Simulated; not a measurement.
S5+, 11 electrons, occupied as [Ne] 3p1 (not the ground configuration).

All-electron calculation, scalar-relativistic Kohn-Sham, LDA (Slater exchange, Perdew-Wang correlation), spin-polarised, spherical densities, finite nucleus; open shells are filled with parallel spins first; Fermi nuclear charge, rms radius 3.2611 fm. Program: a radial shooting solver on a logarithmic mesh with Libxc functionals.

Energy parts (eV):
total: -10624.631
kinetic: 10660.600
electron-nucleus: -24464.011
Hartree: 3781.754
exchange-correlation: -602.974

Orbitals (lengths in bohr, moments of r in powers of bohr; <r^-3> diverges for s and p1/2; r(max) is where P^2 peaks):
| orbital | occ. | eigenvalue (eV) | <1/r> | <r> | r(max) | <r^-3> |
|---|---|---|---|---|---|---|
| 1s up | 1 | -2481.600 | 15.62 | 0.09713 | 0.06347 | - |
| 1s down | 1 | -2481.317 | 15.62 | 0.09712 | 0.06346 | - |
| 2s up | 1 | -291.2993 | 3.073 | 0.4777 | 0.3882 | - |
| 2s down | 1 | -290.9374 | 3.076 | 0.4771 | 0.3882 | - |
| 2p up | 3 | -237.4043 | 2.979 | 0.4385 | 0.3237 | 82.68 |
| 2p down | 3 | -236.9662 | 2.981 | 0.4378 | 0.3239 | 82.77 |
| 3p up | 1 | -69.4498 | 0.9209 | 1.486 | 1.333 | 11.55 |
| 3p down | 0 | -66.3075 | 0.9191 | 1.494 | 1.327 | 11.56 |

The highest occupied level is 3p up at -69.450 eV. Summed over all electrons, <r^2> = 4.541 bohr^2, which gives a Langevin (diamagnetic) susceptibility term of -3.6 x 10^-6 cm^3/mol. The spin density at the nucleus is -0.2656 e/bohr^3 (1s -0.1694, 2s -0.0962).

The calculation behind this needed 0.07 s (wall time) on one thread (processor not recorded).
